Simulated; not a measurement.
Coulomb parameter of the 5f shell of neutral americium in the model configuration [Rn] 5f6 7s2 7p1, as a second difference U = [E(n + 0.5) + E(n - 0.5) - 2 E(n)] / (0.5)^2 with all orbitals relaxed. "Bare": the charge of the atom changes with n. "Screened": the 7p shell takes up the change at fixed total charge, which measures U(5f,5f) + U(7p,7p) - 2 U(5f,7p). Method: scalar-relativistic Kohn-Sham, LDA (Slater exchange, Perdew-Wang correlation), spin-unpolarised, spherical densities, point nucleus; computed with a radial shooting solver on a logarithmic mesh with Libxc functionals.

case	configuration	E - E(n) (eV)
start	[Rn] 5f6 7s2 7p1	0.000
bare +0.5	[Rn] 5f6.5 7s2 7p1	-3.105
bare -0.5	[Rn] 5f5.5 7s2 7p1	5.806
screened +0.5	[Rn] 5f6.5 7s2 7p0.5	-2.707
screened -0.5	[Rn] 5f5.5 7s2 7p1.5	4.075

U(bare) = 10.807 eV, U(screened by 7p) = 5.471 eV, against the Slater integral F0(5f,5f) = 19.638 eV with frozen orbitals. The step up makes a negative ion, whose loosely bound charge lowers the bare value.

Run times: 5 timed runs behind this took 0.26 to 0.28 s of wall time each (median 0.27 s), on one thread of Arm Neoverse N1. The hosts were shared, so the times are rough.
